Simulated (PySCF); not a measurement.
Vertical excitations of a molecule C2H4N2OSi from PySCF with TDDFT-PBE/def2-SVPD, as energy in eV (oscillator strength): 3.01 (0.000), 3.06 (0.000), 4.62 (0.000), 5.39 (0.029), 5.47 (0.007), 5.90 (0.001), 5.96 (0.032), 6.00 (0.049), 6.05 (0.003), 6.10 (0.007). Lowest triplet (TDA): 2.50 eV. Coordinates come from a r2SCAN-D4/def2-SVP optimisation. Other conformers were not sampled.

Problem. Which structure fits?
A) N#C/N=C/O[SiH3]
B) N#C/N=C\[SiH2]O
C) O[SiH]1N=CC=N1
D) N#C/C=N/[SiH2]O

Solution. C, O[SiH]1N=CC=N1
